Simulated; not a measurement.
Reactions of C$_{3}$H$_{7}$GaO (`CC(O)=[CH][GaH2]`).

Computed with an electronic-structure code on PBE0-D4/def2-TZVP structures; ΔE is electronic, products minus reactants. CCSD(T)/CBS is the MP2 limit (def2-TZVPP, def2-QZVPP) plus CCSD(T) − MP2 in def2-TZVPP, frozen cores. This one scheme is used for every species. Double bonds are as drawn, so ΔE can hold a change between cis and trans. DFT in def2-TZVPP. Elements past krypton have def2 core potentials. For Ga, I outer-core shells are correlated without core-valence functions, which leaves a few kJ/mol of doubt a bond. Scalar relativity is left out up to krypton. Each species was taken in one conformer, which may not be the lowest.

```
                                                                reaction  r2SCAN-D4 (kJ/mol)  MP2/CBS(def2) (kJ/mol)  ωB97X-V (kJ/mol)  CCSD(T)/CBS(def2) (kJ/mol)
                        `C/C(O)=[CH]/[GaH2]` + H₂ → `[GaH3]` + `C=C(C)O`                   7                      17                -3                           7
            `C/C(O)=[CH]/[GaH2]` + `B1CN1` → `[GaH2][N]1BC1` + `C=C(C)O`                 -47                     -50               -50                         -50
`C/C(O)=[CH]/[GaH2]` + `O[SiH](S)Cl` → `S[SiH](Cl)[O][GaH2]` + `C=C(C)O`                 -71                     -71               -77                         -73
            `C/C(O)=[CH]/[GaH2]` + `N=CO` → `O/C=[N]/[GaH2]` + `C=C(C)O`                 -18                     -18               -20                         -18
                     `C/C(O)=[CH]/[GaH2]` + HI → `[GaH2][I]` + `C=C(C)O`                -122                    -125              -124                        -123
               `C/C(O)=[CH]/[GaH2]` + CH₃NH₂ → `C[NH][GaH2]` + `C=C(C)O`                 -36                     -37               -38                         -39
```

Largest T1 diagnostic: 0.016, for `O/C=[N]/[GaH2]`.

Wall times of runs on species here (2 to 12 atoms): PBE0-D4/def2-TZVPP single point (14 runs), 0.05 to 4.9 s each; wB97X-V/def2-TZVPP single point (14 runs), 0.15 to 12 s each; CCSD(T)/def2-TZVPP single point (14 runs), 0.1 s to 4 min each; PBE0-D4/def2-TZVP vibrational analysis (13 runs), 0.15 s to 3.1 min each. They ran on 2 to 4 threads of various AMD EPYC, Arm Neoverse and Intel Xeon processors (where recorded). Some hosts were shared with other jobs. The program was a development build.
